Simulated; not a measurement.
Born–Oppenheimer molecular dynamics of AsBFH₅OSi (10 atoms, charge 0, multiplicity 1). It starts at the highest image of a converged band. Of that band: Beside the main top the profile has a ripple of under 15 meV (maxima at images 1, 5), which may be a very shallow well or noise. Neighbouring images differ by up to 1.3 eV, so the band resolves the path poorly. A vibrational analysis at the climbing image gives one clearly imaginary mode, 1278i cm⁻¹: a first-order saddle point.

Method: RKS revPBE/def2-SVP.

* ensemble: NVE (velocity Verlet)
* time step: 0.5 fs
* steps asked: 200
* starting velocities drawn for: 100 K
* seed: 5485

First frame:

```xyz
10
Properties=species:S:1:pos:R:3
O -2.483 0.628 0.470
Si -0.962 -0.610 0.278
B 0.702 0.470 -0.075
F 0.595 1.748 -0.514
As 2.608 -0.313 0.124
H -2.248 1.450 -0.016
H -0.893 -1.268 1.637
H -2.401 -0.305 -0.444
H 2.999 -0.083 -1.348
H 2.167 -1.769 -0.110
```

Problem. What does the run give?

Solution. The run went to its last step.

* steps done: 200
* time covered: 100 fs
* mean temperature over the second half: 359 K
* spread of the potential energy over the second half: 11.9 meV per atom
* mean potential energy of the second half above the start: -26.8 meV per atom

The conserved energy stayed within 0.21 meV per atom of its start (net change 0.018 meV per atom), so the integration is sound. The kinetic energy rose, since the run started high on the potential surface and went downhill. It ends in pieces (AsBFH3Si + H2O), so much of that is their flight and rotation, not heat. A run of 0.1 ps of so small a system gives no equilibrium averages. The orbitals stay closed-shell, which can raise the energy where a bond breaks towards radicals; this wasn't checked here.

Problem. What happens to the structure?

Solution. Between its relaxed ends the band would form O1–H8 and break Si2–H8. These pairs go: O1–H8 1.31 → 1.03 Å, Si2–H8 1.64 → 2.94 Å. In the last frame they stand as after the step (other bonds may differ from the relaxed reactants and products). Also parted: O1–Si2 1.97 → 2.87 Å. It ends as AsBFH3Si + H2O. Pairs count as bonded within 1.25 times the sum of covalent radii (0.12 Å more for H–H). The details hang on the random start.

Problem. How do temperature and energy run in time?

Solution. 
```csv
time (fs),T (K),potential energy less start (eV),conserved less start (meV/atom)
0.0,100,0.000,0.00
5.0,51,0.051,0.03
10.0,56,0.046,0.02
15.0,100,0.000,0.02
20.0,265,-0.171,-0.04
25.0,581,-0.499,-0.13
30.0,733,-0.656,-0.19
35.0,584,-0.500,0.00
40.0,546,-0.461,-0.04
45.0,416,-0.326,0.08
50.0,409,-0.318,0.14
55.0,477,-0.390,0.04
60.0,550,-0.466,-0.07
65.0,475,-0.388,-0.03
70.0,420,-0.332,-0.12
75.0,319,-0.228,-0.10
80.0,296,-0.204,-0.09
85.0,281,-0.188,-0.12
90.0,250,-0.156,-0.06
95.0,269,-0.175,-0.06
100.0,240,-0.144,0.02
```

Time of the run: 2.6 min on 2 threads of AMD EPYC 9R45 96-Core Processor (Zen 5), on a shared host, peak memory 0.18 GiB.
